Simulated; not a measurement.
Program: an electronic-structure code. Geometries: PBE0-D4/def2-TZVP. ΔE: electronic, gas phase. CCSD(T)/CBS adds triple-zeta CCSD(T) − MP2 to the extrapolated MP2 energy (def2 sets, frozen cores). DFT in def2-TZVPP. Each species was taken in one conformer, which may not be the lowest.

Reaction (formal exchange of groups at the Si–C bond): `NC(=O)[SiH3]` + `FC[SiH2]S` → `FC[SiH2][SiH3]` + `NC(=O)S`

| species | PBE-D4 energy (Eh) |
| --- | --- |
| `NC(=O)[SiH3]` | -460.32604 |
| `FC[SiH2]S` | -828.27094 |
| `FC[SiH2][SiH3]` | -720.74697 |
| `NC(=O)S` | -567.83011 |

**Question.** Work out ΔE.

**Answer.** ΔE = (-720.74697) + (-567.83011) − (-460.32604) − (-828.27094) = 0.01990 Eh = +12.5 kcal/mol. CCSD(T)/CBS gives +16.4 kcal/mol.

Largest T1 diagnostic among the species: 0.016.

From PBE to PBE0 (25 % exact exchange), in def2-TZVPP and without D4, ΔE moves by +0.9 kcal/mol.

Wall-clock times of runs on species here: PBE0-D4/def2-TZVP vibrational analysis (3 runs), 62 s to 1.9 min each. They ran on 2 threads of Arm Neoverse V1 or Arm Neoverse V2. Shared hosts; development build.
